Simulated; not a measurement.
Species: the curium ion Cm35+. Configuration: [Kr] 4d10 4f14 5s1. Method: Dirac Kohn-Sham, LB94 model potential, spin-unpolarised, spherical densities, finite nucleus; Fermi nuclear charge, rms radius 5.8153 fm; computed with a radial shooting solver on a logarithmic mesh with Libxc functionals.

Normalised radial functions P(r) = r R(r) (large component), r in bohr:

r	4p1/2	4d5/2	5s1/2
0.001676	0.1087	0.0002	0.2601
0.001921	0.1234	0.0003	0.2777
0.002183	0.1393	0.0004	0.2939
0.002481	0.1575	0.0005	0.3094
0.002842	0.1798	0.0008	0.3245
0.00323	0.2038	0.0012	0.3367
0.003672	0.2313	0.0017	0.3463
0.004173	0.2626	0.0024	0.3522
0.004781	0.3006	0.0035	0.3534
0.005434	0.3411	0.0049	0.3484
0.006176	0.3866	0.0070	0.3363
0.007019	0.4372	0.0099	0.3156
0.008042	0.4965	0.0142	0.2828
0.00914	0.5571	0.0200	0.2404
0.01039	0.6211	0.0279	0.1859
0.01181	0.6872	0.0388	0.1189
0.01353	0.7566	0.0547	0.0345
0.01537	0.8173	0.0750	-0.0559
0.01747	0.8685	0.1021	-0.1539
0.02002	0.9052	0.1404	-0.2610
0.02275	0.9150	0.1873	-0.3575
0.02586	0.8918	0.2472	-0.4409
0.02939	0.8261	0.3220	-0.5007
0.03367	0.7004	0.4193	-0.5253
0.03827	0.5229	0.5283	-0.5003
0.04349	0.2866	0.6523	-0.4201
0.04943	-0.0023	0.7868	-0.2816
0.05664	-0.3490	0.9320	-0.0765
0.06437	-0.6834	1.0570	0.1537
0.07316	-0.9850	1.1522	0.3904
0.08382	-1.2157	1.1962	0.6047
0.09526	-1.2954	1.1584	0.7237
0.1083	-1.1994	1.0217	0.7201
0.1231	-0.9066	0.7717	0.5689
0.141	-0.3929	0.3815	0.2513
0.1602	0.2276	-0.0824	-0.1502
0.1821	0.8924	-0.5982	-0.5683
0.207	1.4949	-1.1064	-0.8982
0.2371	1.9546	-1.5630	-1.0383
0.2695	2.1475	-1.8512	-0.9033
0.3063	2.0934	-1.9628	-0.5072
0.3482	1.8332	-1.8918	0.0788
0.3989	1.4204	-1.6475	0.7633
0.4533	1.0008	-1.3160	1.3050
0.5152	0.6292	-0.9538	1.6184
0.5903	0.3353	-0.6031	1.6417
0.6709	0.1607	-0.3467	1.4105
0.7625	0.0660	-0.1746	1.0416
0.8667	0.0228	-0.0756	0.6593
0.9929	0.0059	-0.0258	0.3390
1.128	0.0013	-0.0077	0.1507
1.283	0.0002	-0.0018	0.0550
1.458	0.0000	-0.0003	0.0161
1.67	0.0000	0.0000	0.0033
1.898	0.0000	0.0000	0.0006

4p1/2: eigenvalue -2536.9 eV, 2 radial nodes at r = 0.0494, 0.153 bohr, <r> = 0.293 bohr, 90 % of the charge inside 0.424 bohr. 4d5/2: eigenvalue -1903.8 eV, 1 radial node at r = 0.157 bohr, <r> = 0.332 bohr, 90 % of the charge inside 0.488 bohr. 5s1/2: eigenvalue -1353.1 eV, 4 radial nodes at r = 0.0142, 0.0592, 0.153, 0.343 bohr, <r> = 0.559 bohr, 90 % of the charge inside 0.778 bohr.

The calculation behind this took 0.18 s of wall time on one thread (processor not recorded).
